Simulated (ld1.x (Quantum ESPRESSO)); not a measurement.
# Wu–Cohen PAW dataset for I, scalar-relativistic all-electron reference.

| Item | Value |
| --- | --- |
| Element | iodine |
| Generator | ld1.x (Quantum ESPRESSO) 7.5 |
| Type | PAW |
| Functional | Wu–Cohen |
| Relativity | scalar-relativistic |
| Frozen core | [Kr] |
| Valence charge | 17 |
| Reference configuration | 4d10 5s1.75 5p5.25 |
| Partial waves | 5s (bound): rcut 1.05, rcutus 1.45 bohr; 5s channel at -0.65 Ry: rcut 1.05, rcutus 1.45 bohr; 5p (bound): rcut 1.50, rcutus 1.85 bohr; 5p channel at 0.1 Ry: rcut 1.50, rcutus 1.85 bohr; 4d (bound): rcut 1.35, rcutus 1.70 bohr; 4d channel at 1.05 Ry: rcut 1.35, rcutus 1.70 bohr |
| Local potential | all-electron potential smoothed inside 1.60 bohr (lloc = -2) |
| Core correction | Bessel-smoothed model core inside 1.45 bohr |
| Augmentation charge | PSQ, inside the norm-conserving radii |

(1) Is a potential produced?

Answers

(1) No. ld1.x (Quantum ESPRESSO) 7.5 stopped with "run_pseudo: Errors in PS-KS equation": the pseudo-atom solver did not find the valence states with the expected number of nodes, which is the usual sign of a ghost state. Before that it printed "Warning: n=1, l=0 expected 0 nodes, found 1".

Cost: the run behind this lasted 0.83 s of wall time on one thread (processor not recorded).
